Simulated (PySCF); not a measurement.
C5H16BNOSi.
SMILES with atom numbers: `[CH3:1][N:2]([CH3:3])[BH:4][O:5][Si:6]([CH3:7])([CH3:8])[CH3:9]` (hydrogens: H10, H11, H12 on C1; H13, H14, H15 on C3; H16 on B4; H17, H18, H19 on C7; H20, H21, H22 on C8; H23, H24, H25 on C9)

All values: PBE0/pcSseg-1 (PySCF, non-relativistic), on one gas-phase PBE0-D3(BJ)/def2-SVP geometry that isn't relaxed in the solvent. The solvent is an IEF-PCM continuum (Bondi radii, 1.10 Å for H, scaled by 1.2). Specific hydrogen bonds and non-electrostatic terms are outside this model.

Gas phase at PBE0/pcSseg-1: HOMO -6.62 eV, LUMO 1.26 eV, dipole 0.17 D.

Question: What does the continuum do to the energy, the frontier levels and the dipole at PBE0/pcSseg-1 in cyclohexane and dichloromethane?

Answer: 
```
        solvent      ε  E(solvent) − E(gas) (kcal/mol)  polarisation term (kcal/mol)  distortion of the solute (kcal/mol)  HOMO (eV)  LUMO (eV)  dipole (D)
    cyclohexane  2.017                           -0.95                         -0.98                                 0.03      -6.61       1.29        0.20
dichloromethane   8.93                           -2.15                         -2.34                                 0.19      -6.64       1.23        0.22
```

The first energy column is the sum of the next two and covers electrostatics alone. From cyclohexane to dichloromethane the lowering changes by a factor 2.27, Onsager's factor (ε − 1)/(2ε + 1) by 2.08 and ε itself by 4.4.

Question: Which ESP-fitted charges (PBE0/pcSseg-1) respond most in cyclohexane (means over atoms taken as equivalent)?

Answer: 
```tsv
atoms	environment	gas (e)	solvent (e)	change
Si6	oxygen-bound silicon	+1.247	+1.267	+0.020
O5	boron-bound oxygen	-0.534	-0.547	-0.013
C7/C8/C9	Si-methyl carbon	-0.798	-0.808	-0.010
N2	boron-bound nitrogen	+0.059	+0.052	-0.007
C1/C3	N-methyl carbon	-0.351	-0.355	-0.004
H10 (×6)	methyl hydrogen	+0.116	+0.119	+0.003
H16	B–H hydrogen	-0.096	-0.099	-0.003
H17 (×9)	methyl hydrogen	+0.171	+0.174	+0.003
B4	three-coordinate boron	+0.183	+0.185	+0.002
```

Question: How do the nuclear quadrupole coupling constants eQVzz/h respond in cyclohexane?

Answer: 
```tsv
nucleus	Q (barn)	gas (MHz)	solvent (MHz)	η gas	η solvent
14N at N2	0.02044	-3.91	-3.85	0.65	0.65
11B at B4	0.04059	2.99	2.97	0.32	0.32
17O at O5	-0.0256	-5.81	-5.79	0.26	0.26
```

Shape of the structure used: `[CH3:1][N:2]([CH3:3])[BH:4][O:5][Si:6]([CH3:7])([CH3:8])[CH3:9]`: C1–N2–B4–O5 0°, N2–B4–O5–Si6 180°, B4–O5–Si6–C7 97°.

Cost: 3 timed runs behind this (PBE0/pcSseg-1 NMR shielding; inputs of 25 atoms) took 1.7 to 1.8 min of wall time each, on one thread of Arm Neoverse N1. The hosts were shared, so the times are rough.
